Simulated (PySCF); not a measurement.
**Core levels of `CC#[N]->[Au][N]=C=S`, C$_{3}$H$_{3}$AuN$_{2}$S**

Geometry (Å), atoms numbered from 1 in this order:
```xyz
10

Au    0.042    0.014   -1.468
N     0.036    0.008    0.495
C     0.023    0.001    1.648
C     0.004   -0.008    3.093
H     0.906    0.488    3.482
H    -0.023   -1.044    3.459
H    -0.885    0.526    3.458
N     0.044    0.017   -3.399
C     0.010   -0.019   -4.584
S    -0.031   -0.061   -6.179
```

[PySCF 2.14.0: core levels; PBE0/pcSseg-1 (x2c-TZVPall-2c with s functions decontracted on Au, pcSseg-1 with s functions decontracted on S), no solvent, Gaussian nuclear model, PBE0-D3(BJ)/def2-SVP geometry]

Spinor energies are not binding energies: they lack relaxation and carry the functional's self-interaction error, while the splittings of deep shells compare well with spectra.

List the spinor energies −ε of Au1 between 25 eV and 9 keV with their spin–orbit splittings (2c X2C, spin–orbit coupling included (SNSO)).

Results:


| shell | −ε (eV) | splitting (eV) |
| --- | --- | --- |
| 3s | 3384.5 |  |
| 3p1/2 | 3118.9 | 405.88 |
| 3p3/2 | 2713.1 |  |
| 3d3/2 | 2274.0 | 86.99 |
| 3d5/2 | 2187.0 |  |
| 4s | 744.8 |  |
| 4p1/2 | 631.2 | 97.70 |
| 4p3/2 | 533.4 |  |
| 4d3/2 | 347.7 | 18.43 |
| 4d5/2 | 329.2 |  |
| 4f5/2 | 89.30 | 3.75 |
| 4f7/2 | 85.55 |  |
| 5s | 114.61 |  |
| 5p1/2 | 77.21 | 16.65 |
| 5p3/2 | 60.56 |  |

Cost: the PySCF run behind this (10 atoms in its input) took 7.5 min (wall time) on one thread of Arm Neoverse V2, with a peak memory of 1.8 GiB. The host was shared, so the time is rough.
